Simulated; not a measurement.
One geometry of W(NH)2(OMe)2 (C2H8N2O2W), several levels of theory.

```yaml
crystal:
  periodic: [false, false, false]
  atoms:
    - {symbol: C, position_ang: [-1.013994, 2.443296, -1.488502]}
    - {symbol: C, position_ang: [0.019162, -2.961446, 0.656615]}
    - {symbol: N, position_ang: [-0.033598, 0.681420, 1.818503]}
    - {symbol: N, position_ang: [1.857124, 0.262868, -0.303082]}
    - {symbol: O, position_ang: [-0.904341, 1.134163, -1.002155]}
    - {symbol: O, position_ang: [-0.329212, -1.729154, 0.088302]}
    - {symbol: W, position_ang: [0.164219, 0.096704, 0.165817]}
    - {symbol: H, position_ang: [0.234602, 1.082414, 2.712434]}
    - {symbol: H, position_ang: [2.837755, 0.502249, -0.187384]}
    - {symbol: H, position_ang: [-0.071533, 2.770888, -1.963185]}
    - {symbol: H, position_ang: [-1.266068, 3.147233, -0.675063]}
    - {symbol: H, position_ang: [-1.817284, 2.478479, -2.242618]}
    - {symbol: H, position_ang: [1.069293, -3.219306, 0.429751]}
    - {symbol: H, position_ang: [-0.632360, -3.745547, 0.237152]}
    - {symbol: H, position_ang: [-0.113774, -2.944261, 1.753405]}
basis:
  gaussian: {orbitals: def2-TZVP, initial_orbitals: start.molden}
hamiltonian: {xc: pbe, dispersion: d4}
scf: {omitted_lower_state_checks: [starts]}
output: {forces: true, orbitals: {seedname: orbitals}}
```

The file start.molden holds the orbitals of an earlier run on this structure, at another level or in another basis.

```sh
$ dft run in.yaml --threads 4 --pin off --events-out ev --progress --plain --max-ram 4787MiB
```

Output, abridged:

```
Functional definition: PBE
1648 factors; their error is unknown
mean field evaluation 1: about -11101.8249 eV, gradient 1.2e1 eV
mean field evaluation 2: about -11102.0308 eV, gradient 2.0e-1 eV
mean field evaluation 4: about -11101.9928 eV, gradient 5.8e-4 eV
mean field -11101.99280498 eV, -407.9907103820 hartree, gradient 1.3e-5 eV, S^2 0.000000; 0 other end points of the search recorded, 0 dependent functions left out
reference -11101.99286130 eV, -407.9907124516 hartree; 32, 32 occupied and 242, 242 virtual orbitals, 1648 factors
Total energy: -11102.34686520 eV, -408.0037218552 hartree
Atom 0 at    -1.013994     2.443296    -1.488502 Å, force     0.009606     0.331378    -0.095924 eV/Å
Atom 1 at     0.019162    -2.961446     0.656615 Å, force     0.112554    -0.283676     0.162825 eV/Å
Atom 2 at    -0.033598     0.681420     1.818503 Å, force    -0.103199     0.112058     0.349346 eV/Å
Atom 3 at     1.857124     0.262868    -0.303082 Å, force     0.345723     0.009979    -0.159756 eV/Å
Atom 4 at    -0.904341     1.134163    -1.002155 Å, force    -0.122324    -0.260907    -0.016874 eV/Å
Atom 5 at    -0.329212    -1.729154     0.088302 Å, force    -0.174838     0.118301    -0.185613 eV/Å
Atom 6 at     0.164219     0.096704     0.165817 Å, force    -0.015809    -0.001380    -0.018255 eV/Å
Atom 7 at     0.234602     1.082414     2.712434 Å, force     0.008121    -0.015075    -0.039657 eV/Å
Atom 8 at     2.837755     0.502249    -0.187384 Å, force    -0.037988    -0.002513     0.017709 eV/Å
Atom 9 at    -0.071533     2.770888    -1.963185 Å, force    -0.030078    -0.019705     0.026866 eV/Å
Atom 10 at    -1.266068     3.147233    -0.675063 Å, force     0.016613    -0.034322    -0.024225 eV/Å
Atom 11 at    -1.817284     2.478479    -2.242618 Å, force     0.013601    -0.013774     0.017348 eV/Å
Atom 12 at     1.069293    -3.219306     0.429751 Å, force    -0.037053     0.021089     0.009045 eV/Å
Atom 13 at    -0.632360    -3.745547     0.237152 Å, force     0.007363     0.025738     0.001048 eV/Å
Atom 14 at    -0.113774    -2.944261     1.753405 Å, force     0.007709     0.012808    -0.043883 eV/Å
Dipole moment:     0.160011     0.075986     0.108846 e Å
Checks for a lower state left out: starts
```

It took 4.2 s on 4 threads of Arm Neoverse V1 on a shared host.

The first input with `gaussian: {orbitals: def2-SVP, initial_orbitals: start.molden}`, `hamiltonian: {xc: pbe0, dispersion: d4}`, `output: {orbitals: {seedname: orbitals}}` (abridged; 2.8 s):

```
Functional definition: PBE0
mean field -11089.10270184 eV, -407.5170078290 hartree, gradient 7.6e-5 eV, S^2 0.000000
Total energy: -11089.40722035 eV, -407.5281986778 hartree
Checks for a lower state left out: starts
```

As the first input, with `gaussian: {orbitals: def2-SVP, initial_orbitals: start.molden}`, `correlation: {method: ccsd_t}`, `output: {orbitals: {seedname: orbitals}}` and without the key `hamiltonian` (abridged; 84 s):

```
Functional definition: HF
mean field -11025.66145785 eV, -405.1855851144 hartree, gradient 3.7e-6 eV, S^2 0.000000
6 core orbitals not correlated: weight in the atoms' cores, before any rotation towards them, 1.000 or more for the frozen orbitals, at most 0.000 for the correlated occupied ones
second order -37.69334208 eV of doubles, -0.00000000 eV of singles
cycle   1  -35.42887293 eV  change     2.3e0 eV  update   2.6e-1
cycle   2  -36.98872690 eV  change    -1.6e0 eV  update   1.4e-1
cycle   3  -37.41951543 eV  change   -4.3e-1 eV  update   3.7e-2
cycle   4  -37.43500734 eV  change   -1.5e-2 eV  update   1.3e-2
cycle   5  -37.42480603 eV  change    1.0e-2 eV  update   3.5e-3
cycle   6  -37.42738176 eV  change   -2.6e-3 eV  update   1.7e-3
cycle   7  -37.42696697 eV  change    4.1e-4 eV  update   5.7e-4
cycle   8  -37.42646882 eV  change    5.0e-4 eV  update   2.6e-4
cycle   9  -37.42657440 eV  change   -1.1e-4 eV  update   8.0e-5
cycle  10  -37.42660800 eV  change   -3.4e-5 eV  update   3.7e-5
perturbative correction -1.63389288 eV, -0.0600444559 hartree
Total energy: -11064.72195873 eV, -406.6210320456 hartree
Checks for a lower state left out: starts
```

Geometry: r2SCAN-D4/def2-SVP.

In the def2 sets W takes a core potential; there is no spin–orbit coupling. Correlated methods freeze 6 core orbitals; core or outer-core shells of W are correlated, in sets that lack core-valence functions. Another isomer (singlet) lies 0.80 eV lower at PBE0-D4/def2-TZVP; other spin states weren't run for this one.
